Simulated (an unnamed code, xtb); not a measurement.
Stretching the Se3–H4 bond in BeH2Se (SMILES [BeH][SeH]) (multiplicity 1 held, fragments rigid). Energies count from the point at 1.475 Å.
Geometry at that point (charge 0, multiplicity 1):
| atom | x (Å) | y (Å) | z (Å) |
|---|---|---|---|
| Be | -0.6897 | -0.7607 | -1.4180 |
| H | -1.2093 | -1.3411 | -2.4906 |
| Se | 0.0918 | 0.1603 | 0.2240 |
| H | 0.8465 | -1.0648 | 0.5466 |

Restricted levels (R-, RO-) in cc, def2 and unpolarised 6-31G sets keep to the state of the molecule at rest. Unrestricted levels (U-) break spin symmetry where that is lower. Active spaces are followed from a long bond inwards. Curves can end on different states.

Correlated levels freeze the cores. Filled d and f shells under p-block atoms count as core.

Run with the unnamed code (Gaussian orbitals); xtb for the GFN methods. Values without a source in brackets are computed. The GFN methods have no spin term and hold the electronic entropy of 300 K.

```
level                                energy at R = 4.719 Å (eV)
-----------------------------------  --------------------------
GFN2-xTB                                                  3.548
R-HF/cc-pVDZ                                              7.446
R-MP2/cc-pVDZ                                               ___
U-MP2/cc-pVDZ                                             3.356
U-CCSD/cc-pVDZ                                            3.394
U-CCSD(T)/cc-pVDZ                                         3.429
R-CCSDT(Q)/cc-pVDZ                                        3.413
SC-NEVPT2 on CASSCF(4,3)/cc-pVDZ                          3.300
FIC-MRCISD+Q on CASSCF(4,3)/cc-pVDZ                       3.421
```

Task: Complete the blanks.

Result: 
- R-MP2/cc-pVDZ, energy at R = 4.719 Å (eV): 4.215

Doubts at one or more of the structures used: a restricted determinant that unrestricted orbitals would lower (R-HF/cc-pVDZ, R-MP2/cc-pVDZ, R-CCSDT(Q)/cc-pVDZ); a spin-contaminated determinant (U-MP2/cc-pVDZ, U-CCSD/cc-pVDZ, U-CCSD(T)/cc-pVDZ); other coupled-cluster roots lie near (R-CCSDT(Q)/cc-pVDZ); active orbitals that take no part (SC-NEVPT2 on CASSCF(4,3)/cc-pVDZ, FIC-MRCISD+Q on CASSCF(4,3)/cc-pVDZ).

The unnamed code is a quantum-chemistry and plane-wave program.
